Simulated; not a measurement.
Computed with an electronic-structure code on PBE0-D4/def2-TZVP structures; ΔE is electronic, products minus reactants. CCSD(T)/CBS is the MP2 limit (def2-TZVPP, def2-QZVPP) plus CCSD(T) − MP2 in def2-TZVPP, frozen cores. Functionals use def2-TZVPP. For Sc outer-core shells are correlated without core-valence functions, which leaves a few kJ/mol of doubt a bond. Scalar relativity is left out up to krypton. One conformer a species, not always the lowest.

`F[CH]([SiH3])[ZnH]` + `[OH][Sc]([F])[Cl]` → `[F][Sc]([Cl])[O][SiH3]` + `F[CH2][ZnH]`  (ligand exchange at the Si–C bond)

`F[CH]([SiH3])[ZnH]`:

Cartesian coordinates in Å:
```
F -0.400 -1.512 -1.173
C -0.302 -0.177 -0.712
Si -0.579 -0.111 1.144
Zn 1.454 0.535 -1.275
H -1.097 0.395 -1.209
H 0.500 -0.841 1.863
H -0.515 1.329 1.526
H -1.892 -0.675 1.562
H 2.831 1.057 -1.725
```

`[OH][Sc]([F])[Cl]`:

```xyz
5

O     0.686    0.788    0.823
Sc   -0.200   -0.297   -0.366
F     0.626   -0.725   -1.948
Cl   -2.310   -1.120    0.097
H     1.198    1.354    1.394
```

`[F][Sc]([Cl])[O][SiH3]`:

```xyz
8

F     0.241   -0.730   -3.138
Sc    0.820    0.267   -1.714
Cl    2.504    1.824   -1.942
O     0.003   -0.015   -0.064
Si   -0.724   -0.275    1.381
H    -2.193   -0.408    1.191
H    -0.455    0.863    2.299
H    -0.196   -1.526    1.987
```

`F[CH2][ZnH]`:

Cartesian coordinates in Å:
```
F 1.035 0.871 -1.051
C -0.100 0.641 -0.259
Zn 0.031 -1.151 0.553
H -0.978 0.751 -0.905
H -0.146 1.443 0.486
H 0.158 -2.556 1.175
```

```
          level  ΔE (kJ/mol)  difference from CCSD(T)/CBS
    LDA (SPW92)        -94.7                         22.7
         PBE-D4        -98.6                         18.8
      revPBE-D4        -98.0                         19.4
        BLYP-D4       -109.4                          8.0
     r2SCAN0-D4       -114.4                          3.0
           PBE0       -107.3                         10.1
      CAM-B3LYP       -119.2                         -1.8
   MP2/def2-SVP       -116.0                          1.4
CCSD/def2-TZVPP       -120.2                         -2.8
  MP2/CBS(def2)       -119.4                         -2.0
    CCSD(T)/CBS       -117.4                            0
```

Largest T1 diagnostic among the species: 0.016.

Leaving LDA and LC-ωPBE aside and taking each functional with its dispersion term where it has one, the values, not all of them listed here, spread over 25.8 kJ/mol, from BHLYP-D4 to revPBE-D4. LDA lies +6.0 kJ/mol from PBE without D4. At CCSD(T), def2-SVP lies +3.7 kJ/mol from the extrapolated value and def2-TZVPP +0.7 kJ/mol.

Wall times of runs on species here (5 to 9 atoms): revPBE-D4/def2-TZVPP single point (4 runs), 1.2 to 3.2 s each on 2 to 4 threads; PBE-D4/def2-TZVPP single point (4 runs), 1.6 to 3.6 s each on 2 to 4 threads; LC-wPBE/def2-TZVPP single point (4 runs), 1.8 to 4.5 s each on 2 to 4 threads; MP2/def2-QZVPP single point (2 runs), 5 to 6.5 s each on 2 to 4 threads, plus one NVIDIA H100 GPU for one of the runs; PBE0-D4/def2-TZVP relaxation (4 runs), 18 to 52 s each on 2 to 4 threads, plus one NVIDIA H100 GPU for one of the runs; PBE0-D4/def2-TZVP vibrational analysis (4 runs), 45 s to 2.2 min each on 2 to 4 threads, plus one NVIDIA H100 GPU for one of the runs. They ran on various AMD EPYC, Arm Neoverse and Intel Xeon processors (where recorded). Some hosts and some GPUs were shared, and the program was a development build.
